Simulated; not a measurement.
The numbers below are computed, except where a source is named.
Species: the lawrencium ion Lr78+. Configuration: [Ar] 3d6 4d1 (not the ground configuration).

Level of theory: Dirac Kohn-Sham, BLYP, spin-unpolarised, spherical densities, finite nucleus; open shells are shared between the two j in proportion to 2j + 1; Fermi nuclear charge, rms radius 5.95 fm (estimated from 0.836 A^(1/3) + 0.57 fm) (a radial shooting solver on a logarithmic mesh with Libxc functionals).

Energy parts (eV):
total: -838350.10
kinetic: 1150199.83
electron-nucleus: -2076165.78
Hartree: 97145.49
exchange-correlation: -9529.64

Orbitals (lengths in bohr, moments of r in powers of bohr; r(max) is where P^2 peaks; r(90%) holds 90 % of the orbital's charge):
orbital	occ.	eigenvalue (eV)	r(90%)	<1/r>	r(max)
1s1/2	2	-159623.0	0.0215	152.6	0.006495
2s1/2	2	-36135.65	0.0749	39.90	0.04037
2p1/2	2	-35288.67	0.0640	40.02	0.02764
2p3/2	4	-28394.91	0.0795	26.14	0.03806
3s1/2	2	-13497.49	0.177	14.80	0.1130
3p1/2	2	-13134.90	0.168	14.75	0.1034
3p3/2	4	-11367.67	0.194	11.01	0.1226
3d3/2	2.4	-10852.23	0.170	10.86	0.09262
3d5/2	3.6	-10507.39	0.177	10.21	0.09748
4d3/2	0.4	-5825.713	0.344	5.738	0.2356
4d5/2	0.6	-5692.567	0.353	5.487	0.2427

The highest occupied level is 4d5/2 at -5692.6 eV. The density falls to 0.001 e/bohr^3 at r = 0.61 bohr.

Timing: the run behind this took 0.1 s of wall time on one thread (processor not recorded).
